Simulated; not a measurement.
Final energies of [SnF]+ ([F][Sn+]) in kcal/mol relative to the state "singlet", each level at its own relaxed geometry (unnamed code in def2-TZVP with def2 ECPs; correlated levels with the program's default frozen cores; open shells unrestricted; singlets unrestricted at r2SCANh, unrestricted at CAM-B3LYP, restricted at MP2). An optimiser finds the nearest stationary point, so a lower structure may exist.

The multiplicity alone is fixed; the levels may sit in different spatial states of the open shells.

MP2 started from a stationary point reached with r2SCANh/def2-TZVP with def2 ECPs, and so inherits that basin.

The structure taken as zero, at frozen-core MP2/def2-TZVP with def2 ECPs:

```xyz
2

Sn    -0.4478    -0.4771    -0.6693
F      0.4478     0.4771     0.6693
```
Charge +1, spin multiplicity 1.

```json
[
 {"state": "triplet", "ends at MP2 as": "bonds of the start (C∞v)", "r2SCANh": "103.6", "CAM-B3LYP": "110.0", "MP2": "112.1"},
 {"state": "singlet", "ends at MP2 as": "bonds of the start (C∞v)", "r2SCANh": "0.0", "CAM-B3LYP": "0.0", "MP2": "0.0"}
]
```

Spin–orbit coupling is left out, which matters for heavy atoms.
